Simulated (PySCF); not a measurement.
Ce(CH3)3: from a saddle point downhill

PySCF 2.14.0, RKS B3LYP, Ce lcecp-1-SVP with ECP47, C def2-SVP, H def2-SVP; non-relativistic Hamiltonian with scalar-relativistic core potentials where named; density fitting; no spin-orbit coupling. Relaxed within the symmetry of its start, the geometry (C3h) is

```xyz
13

Ce    0.0000    0.0000    0.0000
C     2.5179   -0.0238    0.0000
H     2.9352    0.5127   -0.8799
H     2.9352    0.5127    0.8799
H     2.9938   -1.0253    0.0000
C    -1.2383    2.1925    0.0000
H    -1.9116    2.2856   -0.8799
H    -1.9116    2.2856    0.8799
H    -0.6089    3.1054    0.0000
C    -1.2796   -2.1687    0.0000
H    -1.0236   -2.7983   -0.8799
H    -1.0236   -2.7983    0.8799
H    -2.3849   -2.0800    0.0000
```

and its lowest harmonic modes are -109, -48, -48, -40, 95, 95 cm⁻¹ (negative: unstable). It was moved along the lowest mode and relaxed again, within the group C3 that the move left.

(1) Where does it end, and how much lower?

(2) How do the contacts change?

(3) Is the end a minimum?

An lcecp potential fixes the number of 4f electrons, so in runs with it no electron can move into or out of that shell.

State: singlet in the valence, with the 4f electrons in the core potential.

## Answers

(1) In C3, 0.211 eV lower, after 15 steps:
```xyz
13

Ce    0.0000    0.0000   -0.9391
C     2.2929    0.0009    0.0340
H     3.0858    0.2655   -0.6961
H     2.3752    0.7338    0.8609
H     2.5667   -0.9868    0.4557
C    -1.1473    1.9852    0.0340
H    -1.7728    2.5396   -0.6961
H    -1.8231    1.6901    0.8609
H    -0.4288    2.7162    0.4557
C    -1.1457   -1.9862    0.0340
H    -1.3130   -2.8051   -0.6961
H    -0.5522   -2.4239    0.8609
H    -2.1380   -1.7295    0.4557
```

(2) 
```tsv
contact	saddle (Å)	end (Å)
Ce1–C2 (CH3)	2.518	2.491
Ce1–C6 (CH3)	2.518	2.491
Ce1–C10 (CH3)	2.518	2.491
```


(3) Yes, as far as the noise of the softest modes lets one tell (those above −25 cm⁻¹ count as noise); lowest modes 28, 36, 36, 81, 99, 99 cm⁻¹.

Cost: 4 timed runs behind this (inputs of 13 atoms) took 1.8 to 4.1 min of wall time each, on 2 threads of Intel Xeon Platinum 8259CL (Skylake/Cascade Lake). The hosts were shared, so the times are rough.
